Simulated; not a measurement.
Starting geometry of a relaxation: AlCl2 (intended: SMILES [Cl][Al][Cl]), all coordinates scaled by 0.88.

```xyz
3

Al     0.3556    -0.0167     0.3758
Cl     0.9944     0.2913    -1.2835
Cl    -1.3499    -0.2747     0.9077
```
Charge 0, spin multiplicity 2.

Question: Where does a relaxation with PBE/def2-TZVP, unrestricted take it?

Answer: After 5 energy evaluations the energy has fallen by 55.1 kcal/mol and the intended bonds are there. The end point (C2v): minimum.

Final geometry:
```xyz
3

Al     0.4884    -0.0230     0.5165
Cl     1.0741     0.3297    -1.4905
Cl    -1.5624    -0.3068     0.9740
```

At the end point <S²> = 0.75. Bonds are judged by distance (1.2 times the sum of covalent radii, 1.32 for bridging hydrogen, 1.5 where pieces are held stiffly; atoms across a flat four-ring of two O, N, S or halogen bridges, and doubly bridged s-block atoms, are not joined).
